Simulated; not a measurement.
Consider the substitution at a C–Zn bond: `C[CH](C)[Zn][F]` + `[OH][InH][F]` → `CC(C)[O][InH][F]` + `[F][ZnH]`.

Program: an electronic-structure code. Geometries: PBE0-D4/def2-TZVP. ΔE: electronic, gas phase. CCSD(T)/CBS adds triple-zeta CCSD(T) − MP2 to the extrapolated MP2 energy (def2 sets, frozen cores). Functionals use def2-TZVPP. B3LYP here is the variant with VWN-RPA as its local correlation; programs differ in this. def2 core potentials past Kr. For In outer-core shells are correlated without core-valence functions, which leaves a few kJ/mol of doubt a bond. Scalar relativity is left out up to krypton. Each species was taken in one conformer, which may not be the lowest.

Question: Is it downhill or uphill in electronic energy at CCSD(T)/CBS, and by how much? (An estimate is asked.)

Answer: the program gave: Uphill: ΔE = +0.34 eV.

Question: What do these levels give: r2SCAN-D4, PBE0-D4, B3LYP-D4, ωB97M-V, B2PLYP, PBE0, B3LYP, SCS-MP2/def2-TZVPP, CCSD/def2-TZVPP, CCSD(T)/def2-TZVPP, HF/def2-QZVPP, MP2/def2-QZVPP? (Estimate.)

Answer: Computed: r2SCAN-D4 0.31, PBE0-D4 0.33, B3LYP-D4 0.30, ωB97M-V 0.29, B2PLYP 0.37, PBE0 0.38, B3LYP 0.37, SCS-MP2/def2-TZVPP 0.36, CCSD/def2-TZVPP 0.30, CCSD(T)/def2-TZVPP 0.31, HF/def2-QZVPP 0.17, MP2/def2-QZVPP 0.44 eV.

Largest T1 diagnostic among the species: 0.018.

The D4 term adds −0.07 eV with B3LYP and −0.04 eV with PBE0; it sums over pairs of atoms, weighted by their polarisabilities, and B3LYP, whose exchange is more repulsive, gets the larger term. In def2-TZVPP, CCSD(T) changes the Hartree–Fock value by +0.14 eV (the triples alone add +0.01 eV) and MP2 by +0.25 eV.

Wall times of runs on species here (3 to 14 atoms): B3LYP-D4/def2-TZVPP single point (4 runs), 1.2 to 8.6 s each on 2 to 8 threads, plus one NVIDIA H100 GPU for one of the runs; PBE0-D4/def2-TZVP vibrational analysis (2 runs), 9.5 s to 2.6 min each on 2 to 8 threads. They ran on AMD EPYC 7R13 or Arm Neoverse V1. The hosts and some GPUs were shared, so the times are rough. The program was a development build.
